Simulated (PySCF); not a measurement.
PySCF input for diglyme (C6H14O3), SMILES C(OC)COCCOC, B3LYP/def2-SVP. Geometry: PBE-D3(BJ)/def2-SVP. One conformer was computed; it need not be the lowest.

```python
import numpy as np
from pyscf import gto, scf, dft, lo
from pyscf.data import radii
from pyscf.prop.polarizability import rks as pol

mol = gto.M(
    atom='''
    C    -4.33460732    0.11234077   -0.35222088
    O    -3.33695360    0.90481444    0.25039478
    C    -2.03491783    0.68184727   -0.25351376
    C    -1.36389693   -0.55341228    0.37249925
    O    -0.07878238   -0.81133677   -0.15731346
    C     0.94806117    0.01608323    0.35121806
    C     2.27132403   -0.50759128   -0.18650536
    O     3.29777348    0.33114399    0.28762947
    C     4.57370482   -0.06238317   -0.15037131
    H    -5.30636699    0.41311564    0.08619886
    H    -4.20141945   -0.98171142   -0.17392529
    H    -4.38138993    0.27101809   -1.45776294
    H    -2.03483567    0.56845430   -1.36582725
    H    -1.44771583    1.59322683   -0.01424034
    H    -1.97139347   -1.45807259    0.16042934
    H    -1.33105188   -0.42642737    1.48214156
    H     0.96499818   -0.00105352    1.46889267
    H     0.83483758    1.08363362    0.04438415
    H     2.23381711   -0.52305637   -1.30527184
    H     2.41535146   -1.56700324    0.14466340
    H     4.65997643   -0.04975117   -1.26534087
    H     5.31044617    0.65119368    0.26767894
    H     4.84043874   -1.09184704    0.19565744
    ''',
    basis='def2-SVP',
    charge=0,
    spin=0,
    max_memory=1600,
    verbose=4,
)
mf = dft.RKS(mol, xc='b3lyp').density_fit(auxbasis='def2-universal-jkfit')
mf.grids.level = 3
mf.conv_tol = 1e-10
mf.max_cycle = 100
mf.kernel()
mf.analyze()

# [left out here: the lines that compute and print the populations, bond orders and multipoles]
```

Log of the run:

```
PySCF version 2.14.0

[INPUT] verbose = 4
[INPUT] num. atoms = 23
[INPUT] num. electrons = 74
[INPUT] charge = 0
[INPUT] spin (= nelec alpha-beta = 2S) = 0
[INPUT] symmetry False subgroup None
[INPUT] Mole.unit = angstrom
[INPUT] Symbol           X                Y                Z      unit          X                Y                Z       unit  Magmom
[INPUT]  1 C     -4.334607320000   0.112340770000  -0.352220880000 AA   -8.191220692335   0.212293287923  -0.665600998553 Bohr   0.0
[INPUT]  2 O     -3.336953600000   0.904814440000   0.250394780000 AA   -6.305928394381   1.709851485152   0.473177557221 Bohr   0.0
[INPUT]  3 C     -2.034917830000   0.681847270000  -0.253513760000 AA   -3.845437384694   1.288504599082  -0.479071575209 Bohr   0.0
[INPUT]  4 C     -1.363896930000  -0.553412280000   0.372499250000 AA   -2.577391659835  -1.045797643171   0.703921564106 Bohr   0.0
[INPUT]  5 O     -0.078782380000  -0.811336770000  -0.157313460000 AA   -0.148877121641  -1.533204290089  -0.297279355108 Bohr   0.0
[INPUT]  6 C      0.948061170000   0.016083230000   0.351218060000 AA    1.791575960635   0.030392899898   0.663705943401 Bohr   0.0
[INPUT]  7 C      2.271324030000  -0.507591280000  -0.186505360000 AA    4.292180356843  -0.959208502417  -0.352444051163 Bohr   0.0
[INPUT]  8 O      3.297773480000   0.331143990000   0.287629470000 AA    6.231888698054   0.625771448896   0.543540923654 Bohr   0.0
[INPUT]  9 C      4.573704820000  -0.062383170000  -0.150371310000 AA    8.643049484403  -0.117887106082  -0.284160592892 Bohr   0.0
[INPUT] 10 H     -5.306366990000   0.413115640000   0.086198860000 AA  -10.027580327533   0.780675417374   0.162892237650 Bohr   0.0
[INPUT] 11 H     -4.201419450000  -0.981711420000  -0.173925290000 AA   -7.939532094921  -1.855165717158  -0.328671164236 Bohr   0.0
[INPUT] 12 H     -4.381389930000   0.271018090000  -1.457762940000 AA   -8.279627012627   0.512149964903  -2.754772711141 Bohr   0.0
[...]
MO #183 energy= 2.98299100792119   occ= 0
MO #184 energy= 3.01497358042741   occ= 0
MO #185 energy= 3.05305608737521   occ= 0
MO #186 energy= 3.07950780793365   occ= 0
MO #187 energy= 3.09686984669348   occ= 0
MO #188 energy= 3.10803553158465   occ= 0
MO #189 energy= 3.11627198562507   occ= 0
MO #190 energy= 3.15774777669966   occ= 0
MO #191 energy= 3.28765321698867   occ= 0
MO #192 energy= 3.32732164020628   occ= 0
MO #193 energy= 3.32938027425298   occ= 0
MO #194 energy= 3.47826239175484   occ= 0
MO #195 energy= 3.51642026079188   occ= 0
MO #196 energy= 3.56176611811047   occ= 0
 ** Mulliken pop on meta-lowdin orthogonal AOs  **
 ** Mulliken pop  **
pop of  0 C 1s            1.99985
pop of  0 C 2s            1.00502
pop of  0 C 3s            0.00560
pop of  0 C 2px           0.95231
pop of  0 C 2py           1.01315
pop of  0 C 2pz           1.05416
pop of  0 C 3px           0.00517
pop of  0 C 3py           0.00796
pop of  0 C 3pz           0.00716
pop of  0 C 3dxy          0.00179
pop of  0 C 3dyz          0.00080
pop of  0 C 3dz^2         0.00204
pop of  0 C 3dxz          0.00166
pop of  0 C 3dx2-y2       0.00210
pop of  1 O 1s            1.99993
pop of  1 O 2s            1.60243
pop of  1 O 3s            0.00434
pop of  1 O 2px           1.26154
pop of  1 O 2py           1.74610
pop of  1 O 2pz           1.76432
pop of  1 O 3px           0.00538
pop of  1 O 3py           0.00334
pop of  1 O 3pz           0.00281
pop of  1 O 3dxy          0.00115
pop of  1 O 3dyz          0.00149
pop of  1 O 3dz^2         0.00096
pop of  1 O 3dxz          0.00126
pop of  1 O 3dx2-y2       0.00090
pop of  2 C 1s            1.99984
pop of  2 C 2s            0.98981
pop of  2 C 3s            0.00507
pop of  2 C 2px           0.82098
pop of  2 C 2py           1.06676
pop of  2 C 2pz           1.05230
pop of  2 C 3px           0.00775
pop of  2 C 3py           0.00602
pop of  2 C 3pz           0.00639
pop of  2 C 3dxy          0.00241
pop of  2 C 3dyz          0.00062
pop of  2 C 3dz^2         0.00208
pop of  2 C 3dxz          0.00196
pop of  2 C 3dx2-y2       0.00188
pop of  3 C 1s            1.99984
pop of  3 C 2s            0.98928
pop of  3 C 3s            0.00519
pop of  3 C 2px           0.82430
pop of  3 C 2py           1.06470
pop of  3 C 2pz           1.04963
pop of  3 C 3px           0.00809
pop of  3 C 3py           0.00623
pop of  3 C 3pz           0.00651
pop of  3 C 3dxy          0.00234
pop of  3 C 3dyz          0.00063
pop of  3 C 3dz^2         0.00210
pop of  3 C 3dxz          0.00202
pop of  3 C 3dx2-y2       0.00182
pop of  4 O 1s            1.99992
pop of  4 O 2s            1.60333
pop of  4 O 3s            0.00483
pop of  4 O 2px           1.27001
pop of  4 O 2py           1.72978
pop of  4 O 2pz           1.78370
pop of  4 O 3px           0.00506
pop of  4 O 3py           0.00336
pop of  4 O 3pz           0.00313
pop of  4 O 3dxy          0.00124
pop of  4 O 3dyz          0.00138
pop of  4 O 3dz^2         0.00094
pop of  4 O 3dxz          0.00111
pop of  4 O 3dx2-y2       0.00084
pop of  5 C 1s            1.99985
pop of  5 C 2s            0.98559
pop of  5 C 3s            0.00530
pop of  5 C 2px           0.87775
pop of  5 C 2py           0.99385
pop of  5 C 2pz           1.05751
pop of  5 C 3px           0.00559
pop of  5 C 3py           0.00738
pop of  5 C 3pz           0.00653
pop of  5 C 3dxy          0.00203
pop of  5 C 3dyz          0.00102
pop of  5 C 3dz^2         0.00209
pop of  5 C 3dxz          0.00152
pop of  5 C 3dx2-y2       0.00191
pop of  6 C 1s            1.99985
pop of  6 C 2s            0.98530
pop of  6 C 3s            0.00542
pop of  6 C 2px           0.87769
pop of  6 C 2py           0.98499
pop of  6 C 2pz           1.06360
pop of  6 C 3px           0.00567
pop of  6 C 3py           0.00751
pop of  6 C 3pz           0.00645
pop of  6 C 3dxy          0.00210
pop of  6 C 3dyz          0.00106
pop of  6 C 3dz^2         0.00212
pop of  6 C 3dxz          0.00152
pop of  6 C 3dx2-y2       0.00177
pop of  7 O 1s            1.99993
pop of  7 O 2s            1.59932
pop of  7 O 3s            0.00492
pop of  7 O 2px           1.25492
pop of  7 O 2py           1.70854
pop of  7 O 2pz           1.80915
pop of  7 O 3px           0.00519
pop of  7 O 3py           0.00266
pop of  7 O 3pz           0.00311
pop of  7 O 3dxy          0.00151
pop of  7 O 3dyz          0.00148
pop of  7 O 3dz^2         0.00099
pop of  7 O 3dxz          0.00093
pop of  7 O 3dx2-y2       0.00086
pop of  8 C 1s            1.99985
pop of  8 C 2s            1.00459
pop of  8 C 3s            0.00571
pop of  8 C 2px           0.84120
pop of  8 C 2py           1.09379
pop of  8 C 2pz           1.08231
pop of  8 C 3px           0.00716
pop of  8 C 3py           0.00670
pop of  8 C 3pz           0.00683
pop of  8 C 3dxy          0.00200
pop of  8 C 3dyz          0.00065
pop of  8 C 3dz^2         0.00204
pop of  8 C 3dxz          0.00170
pop of  8 C 3dx2-y2       0.00196
pop of  9 H 1s            0.88505
pop of  9 H 2s            0.00810
pop of  9 H 2px           0.00086
pop of  9 H 2py           0.00015
pop of  9 H 2pz           0.00024
pop of  10 H 1s           0.91761
pop of  10 H 2s           0.00679
pop of  10 H 2px          0.00016
pop of  10 H 2py          0.00109
pop of  10 H 2pz          0.00011
pop of  11 H 1s           0.91611
pop of  11 H 2s           0.00698
pop of  11 H 2px          0.00011
pop of  11 H 2py          0.00011
pop of  11 H 2pz          0.00109
pop of  12 H 1s           0.91925
pop of  12 H 2s           0.00858
pop of  12 H 2px          0.00024
pop of  12 H 2py          0.00005
pop of  12 H 2pz          0.00116
pop of  13 H 1s           0.89662
pop of  13 H 2s           0.00756
pop of  13 H 2px          0.00032
pop of  13 H 2py          0.00095
pop of  13 H 2pz          0.00014
pop of  14 H 1s           0.89788
pop of  14 H 2s           0.00748
pop of  14 H 2px          0.00034
pop of  14 H 2py          0.00093
pop of  14 H 2pz          0.00013
pop of  15 H 1s           0.91656
pop of  15 H 2s           0.00852
pop of  15 H 2px          0.00025
pop of  15 H 2py          0.00005
pop of  15 H 2pz          0.00117
pop of  16 H 1s           0.91559
pop of  16 H 2s           0.00828
pop of  16 H 2px          0.00018
pop of  16 H 2py          0.00010
pop of  16 H 2pz          0.00115
pop of  17 H 1s           0.91538
pop of  17 H 2s           0.00844
pop of  17 H 2px          0.00027
pop of  17 H 2py          0.00110
pop of  17 H 2pz          0.00016
pop of  18 H 1s           0.91863
pop of  18 H 2s           0.00836
pop of  18 H 2px          0.00016
pop of  18 H 2py          0.00011
pop of  18 H 2pz          0.00114
pop of  19 H 1s           0.91899
pop of  19 H 2s           0.00841
pop of  19 H 2px          0.00020
pop of  19 H 2py          0.00107
pop of  19 H 2pz          0.00015
pop of  20 H 1s           0.91716
pop of  20 H 2s           0.00703
pop of  20 H 2px          0.00013
pop of  20 H 2py          0.00005
pop of  20 H 2pz          0.00112
pop of  21 H 1s           0.88630
pop of  21 H 2s           0.00808
pop of  21 H 2px          0.00052
pop of  21 H 2py          0.00052
pop of  21 H 2pz          0.00021
pop of  22 H 1s           0.91706
pop of  22 H 2s           0.00703
pop of  22 H 2px          0.00018
pop of  22 H 2py          0.00094
pop of  22 H 2pz          0.00018
 [note: PySCF takes these on meta-Lowdin orbitals]
 ** Mulliken atomic charges  **
charge of    0C =     -0.05877
charge of    1O =     -0.39595
charge of    2C =      0.03612
charge of    3C =      0.03732
charge of    4O =     -0.40864
charge of    5C =      0.05208
charge of    6C =      0.05496
charge of    7O =     -0.39351
charge of    8C =     -0.05649
charge of    9H =      0.10560
charge of   10H =      0.07423
charge of   11H =      0.07559
charge of   12H =      0.07072
charge of   13H =      0.09440
charge of   14H =      0.09324
charge of   15H =      0.07345
charge of   16H =      0.07470
charge of   17H =      0.07466
charge of   18H =      0.07159
charge of   19H =      0.07118
charge of   20H =      0.07451
charge of   21H =      0.10437
charge of   22H =      0.07462
Dipole moment(X, Y, Z, Debye):  0.24451, -0.90608, -0.77419
Mulliken charges [ 1.769e-01 -3.896e-01  1.750e-01  1.927e-01 -3.985e-01  1.990e-01
  1.979e-01 -3.927e-01  1.818e-01  2.760e-02  2.000e-03  1.300e-03
 -5.800e-03  1.200e-02  6.300e-03 -2.400e-03 -2.400e-03  3.700e-03
 -5.500e-03 -5.500e-03 -5.000e-04  2.680e-02 -2.000e-04] spin [0. 0. 0. 0. 0. 0. 0. 0. 0. 0. 0. 0. 0. 0. 0. 0. 0. 0. 0. 0. 0. 0. 0.]
lowdin charges [ 0.0662 -0.176   0.0574  0.0597 -0.1724  0.0712  0.0688 -0.1759  0.0668
  0.023   0.0022  0.0057  0.0057  0.018   0.0167  0.0074  0.0083  0.0058
  0.0056  0.0052  0.0045  0.0216  0.0045] spin [0. 0. 0. 0. 0. 0. 0. 0. 0. 0. 0. 0. 0. 0. 0. 0. 0. 0. 0. 0. 0. 0. 0.]
meta_lowdin charges [-0.0588 -0.3959  0.0361  0.0373 -0.4086  0.0521  0.055  -0.3935 -0.0565
  0.1056  0.0742  0.0756  0.0707  0.0944  0.0932  0.0735  0.0747  0.0747
  0.0716  0.0712  0.0745  0.1044  0.0746] spin [0. 0. 0. 0. 0. 0. 0. 0. 0. 0. 0. 0. 0. 0. 0. 0. 0. 0. 0. 0. 0. 0. 0.]
IAO charges [-0.1625 -0.382  -0.0399 -0.0375 -0.394  -0.0214 -0.0186 -0.3805 -0.1604
  0.1424  0.1039  0.1062  0.1039  0.1297  0.1283  0.1066  0.1077  0.1074
  0.1048  0.1045  0.1052  0.141   0.1053] spin [0. 0. 0. 0. 0. 0. 0. 0. 0. 0. 0. 0. 0. 0. 0. 0. 0. 0. 0. 0. 0. 0. 0.]
bond order C1-O2: Mayer 1.001, Wiberg (Lowdin) 1.169
bond order O2-C3: Mayer 1.001, Wiberg (Lowdin) 1.161
bond order C3-C4: Mayer 1.057, Wiberg (Lowdin) 1.036
bond order C4-O5: Mayer 0.997, Wiberg (Lowdin) 1.153
bond order O5-C6: Mayer 0.988, Wiberg (Lowdin) 1.144
bond order C6-C7: Mayer 1.057, Wiberg (Lowdin) 1.051
bond order C7-O8: Mayer 1.004, Wiberg (Lowdin) 1.154
bond order O8-C9: Mayer 1.003, Wiberg (Lowdin) 1.169
bond order C1-H10: Mayer 0.979, Wiberg (Lowdin) 0.970
bond order C1-H11: Mayer 0.959, Wiberg (Lowdin) 0.962
bond order C1-H12: Mayer 0.961, Wiberg (Lowdin) 0.960
bond order C3-H13: Mayer 0.931, Wiberg (Lowdin) 0.933
bond order C3-H14: Mayer 0.946, Wiberg (Lowdin) 0.942
bond order C4-H15: Mayer 0.947, Wiberg (Lowdin) 0.941
bond order C4-H16: Mayer 0.933, Wiberg (Lowdin) 0.933
bond order C6-H17: Mayer 0.934, Wiberg (Lowdin) 0.933
bond order C6-H18: Mayer 0.934, Wiberg (Lowdin) 0.935
bond order C7-H19: Mayer 0.933, Wiberg (Lowdin) 0.933
bond order C7-H20: Mayer 0.934, Wiberg (Lowdin) 0.933
bond order C9-H21: Mayer 0.961, Wiberg (Lowdin) 0.961
bond order C9-H22: Mayer 0.980, Wiberg (Lowdin) 0.970
bond order C9-H23: Mayer 0.962, Wiberg (Lowdin) 0.961
dipole / D [ 0.2445 -0.9061 -0.7742] traceless quadrupole (Buckingham) / D A [[ 9.8544  2.3703  1.1028]
 [ 2.3703 -6.4231 -2.3127]
 [ 1.1028 -2.3127 -3.4314]]
ESP charges [-0.04   -0.3709  0.1049  0.204  -0.4864  0.1711  0.1818 -0.3604 -0.0679
  0.0931  0.0411  0.0548  0.046   0.053   0.0572  0.0108  0.0271  0.0134
  0.0306  0.0272  0.0554  0.0994  0.0546]
Isotropic polarizability 80.5288371584
Polarizability anisotropy 34.914319525
```

Self-consistency was reached.

Cost: very roughly 2.3 core-minutes.
